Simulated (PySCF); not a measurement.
**Spinor energies of Cm⁷²⁺ (curium, charge +72)**

Start: [Ar] 3d6; 3d3/2 filled at m_j = -3/2, -1/2, +1/2, +3/2; 3d5/2 filled at m_j = +3/2, +5/2. Calculated with PySCF 2.14 in an even-tempered Gaussian basis (15 s from 27 bohr⁻², ratio 2.8; 13 p from 35 bohr⁻², ratio 2.8; 8 d from 35 bohr⁻², ratio 2.8; 3 f from 120 bohr⁻², ratio 3): generalised Hartree-Fock with the X2C-1e Hamiltonian and a Gaussian nucleus; one run each with spin-orbit coupling (SO) switched off, then screened by Boettger's factors.

```json
{"spinor shell": "1s1/2", "electrons": "2", "ε, spin-free (eV)": "-134610.9", "ε, screened SO (eV)": "-134500.2", "weight of nominal j (screened SO)": "1.000", "rms radius, screened SO (bohr)": "0.0143"}
{"spinor shell": "2s1/2", "electrons": "2", "ε, spin-free (eV)": "-30095.4", "ε, screened SO (eV)": "-30055.8", "weight of nominal j (screened SO)": "1.000", "rms radius, screened SO (bohr)": "0.0577"}
{"spinor shell": "2p1/2", "electrons": "2", "ε, spin-free (eV)": "-25675.8", "ε, screened SO (eV)": "-29236.7", "weight of nominal j (screened SO)": "1.000", "rms radius, screened SO (bohr)": "0.0481"}
{"spinor shell": "2p3/2", "electrons": "4", "ε, spin-free (eV)": "-25675.8", "ε, screened SO (eV)": "-24437.3", "weight of nominal j (screened SO)": "1.000", "rms radius, screened SO (bohr)": "0.0580"}
{"spinor shell": "3s1/2", "electrons": "2", "ε, spin-free (eV)": "-11299.7", "ε, screened SO (eV)": "-11287.4", "weight of nominal j (screened SO)": "1.000", "rms radius, screened SO (bohr)": "0.144"}
{"spinor shell": "3p1/2", "electrons": "2", "ε, spin-free (eV)": "-10035.6", "ε, screened SO (eV)": "-10956.0", "weight of nominal j (screened SO)": "1.000", "rms radius, screened SO (bohr)": "0.136"}
{"spinor shell": "3d3/2", "electrons": "4", "ε, spin-free (eV)": "-9123.9", "ε, screened SO (eV)": "-9257.4", "weight of nominal j (screened SO)": "0.999", "rms radius, screened SO (bohr)": "0.131"}
{"spinor shell": "3d5/2", "electrons": "2", "ε, spin-free (eV)": "-9123.9", "ε, screened SO (eV)": "-9010.5", "weight of nominal j (screened SO)": "0.999", "rms radius, screened SO (bohr)": "0.135"}
```

Task: Where does 3p3/2 lie, and what is the 3p spin-orbit splitting (screened SO)?

Result: At -9703.9 eV, 1252.1 eV above 3p1/2.

```tsv
quantity	spin-free	screened SO
E (hartree)	-25630.81998	-25753.22478
M_J	4	4
⟨J²⟩	20.000	20.001
⟨L²⟩	6.000	14.018
⟨S²⟩	6.000	2.753
```

Each row is a mean over spinors that exchange with the open shell spreads, by up to 51.611 eV (3p3/2).

Breit and QED terms are absent; they matter most for the inner s and p1/2 levels.

Densities and radii are taken from the X2C orbitals without a picture-change correction, which distorts them close to the nucleus.

Without spin-orbit coupling the j labels of p, d and f shells carry no meaning; the spin-free column gives the mean over the occupied spinors of each nl shell.

Timing: of two timed runs behind this, the shorter took 6.4 s of wall time and the longer 16 s, on one thread of Arm Neoverse N1. The hosts were shared with other jobs, which can slow a run. Work shared with other runs, such as the integrals, isn't counted.
